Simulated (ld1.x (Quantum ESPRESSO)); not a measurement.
**Pseudopotential generation for astatine: TM, PBE, scalar-relativistic.**

ld1.x (Quantum ESPRESSO) 7.5 was run on this input:

```
&input
   title='At', zed=85., rel=1, dft='PBE', iswitch=3,
   config='[Xe] 4f14 5d10 6s2 6p5',
   nld=3, rlderiv=2.00, eminld=-5.0, emaxld=5.0, deld=0.02
 /
 &inputp
   pseudotype=2, tm=.true., lloc=0,
   nlcc=.true., new_core_ps=.true., rcore=1.10,
   file_pseudopw='At.UPF', file_wfcaegen='ae.wfc', file_wfcncgen='nc.wfc', file_beta='beta', file_chi='chi'
 /
3
6P  2  1   5.00   0.00  1.10  1.10  0.0
5D  3  2  10.00   0.00  1.70  1.70  0.0
6S  1  0   2.00   0.00  1.85  1.85  0.0
 &test
   configts(1)='5d10 6s2 6p5'
 /
```

Command:

```bash
ld1.x < At.in > At.out
```

Output (shortened: banner, matrices, multipoles, cross overlaps and the repeated all-electron block are left out):

```
[... start of the log left out ...]
     --------------------- Generating NC pseudopotential ---------------------

      Generating local pot.: lloc=0, matching radius rcloc =   1.8500

      Computing core charge for nlcc:

       r > 1.11 : true rho core
      Core charge pseudized with two Bessel functions
      Integrated core pseudo-charge :  16.39

      Wfc   6P  rcut= 1.113  Using Troullier-Martins method

      Wfc   5D  rcut= 1.703  Using Troullier-Martins method

     ------------------- End of pseudopotential generation -------------------

     Computing logarithmic derivative in   1.99096

       Warning: n=2, l=1 expected 0 nodes, found 2
       Setting wfc to zero for this iteration
       (This warning will only be printed once per wavefunction)

       Warning: n=3, l=2 expected 0 nodes, found 1
       Setting wfc to zero for this iteration
       (This warning will only be printed once per wavefunction)

       Warning: n=1, l=0 expected 0 nodes, found 1
       Setting wfc to zero for this iteration
       (This warning will only be printed once per wavefunction)

 %%%%%%%%%%%%%%%%%%%%%%%%%%%%%%%%%%%%%%%%%%%%%%%%%%%%%%%%%%%%%%%%%%%%%%%%%%%%%%
     Error in routine run_pseudo (1):
     Errors in PS-KS equation
 %%%%%%%%%%%%%%%%%%%%%%%%%%%%%%%%%%%%%%%%%%%%%%%%%%%%%%%%%%%%%%%%%%%%%%%%%%%%%%

     stopping ...
```

The run stopped because the pseudo-atom solver did not find the valence states with the expected number of nodes, which is the usual sign of a ghost state.

The run took about 1.6 s on one core of a shared server CPU.
